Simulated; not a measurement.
input.yaml

```yaml
crystal:
  periodic: [false, false, false]
  atoms:
    - { symbol: Al, position_ang: [0.0, 0.0, 0.0] }
    - { symbol: F, position_ang: [0.0, 0.0, 1.94] }
    - { symbol: Cl, position_ang: [1.9312, 0.0, -1.115] }
    - { symbol: Cl, position_ang: [-1.9312, 0.0, -1.115] }
    - { symbol: Si, position_ang: [0.0, 0.0, 3.83] }
    - { symbol: H, position_ang: [-0.7436, -1.1581, 4.3174] }
    - { symbol: H, position_ang: [1.3747, -0.0649, 4.3174] }
    - { symbol: H, position_ang: [-0.6311, 1.223, 4.3174] }
magnetization:
  spin_polarized: true
  initial_magnetization: 1
basis:
  gaussian: { orbitals: def2-SVP }
hamiltonian:
  xc: hf
relax:
  f_tol: 0.15
  max_steps: 25
  restrain:
    - { distance: [1, 4], at: 1.59, k: 30.0 }
    - { distance: [0, 1], at: 2.89, k: 30.0 }
```

Run as:

```bash
$ dft run input.yaml --threads 2 --pin off --max-ram 3072MiB --backend cpu --events-out ev --progress --plain --runs-dir out
```

Hardware: 2 threads of Intel(R) Xeon(R) 6975P-C (Granite Rapids), on a shared host.

Q: Roughly how long does this run take, and how much memory?

A: 11 s, with a peak of 0.32 GiB, for 6 ionic steps.
